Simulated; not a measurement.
Values are calculated unless marked as measured or tabulated.
The radon ion Rn3.25+, configuration [Hg] 6p(up 1.5, down 1.25) (fractional occupations, a model configuration). Level of theory: scalar-relativistic Kohn-Sham, PBE, spin-polarised, spherical densities, point nucleus (a radial shooting solver on a logarithmic mesh with Libxc functionals).

X-ray form factor f0, the Fourier transform of the density (f0(0) = 82.75):

sin(theta)/lambda (1/angstrom)  f0 (electrons)
0.05                                    81.903
0.1                                     79.556
0.15                                    76.184
0.2                                     72.318
0.25                                    68.366
0.3                                     64.557
0.4                                     57.649
0.5                                     51.689
0.6                                     46.577
0.8                                     38.483
1                                       32.344
1.25                                    26.277
1.5                                     21.625
2                                       16.058

The calculation behind this took 0.24 s of wall time on one thread (processor not recorded).
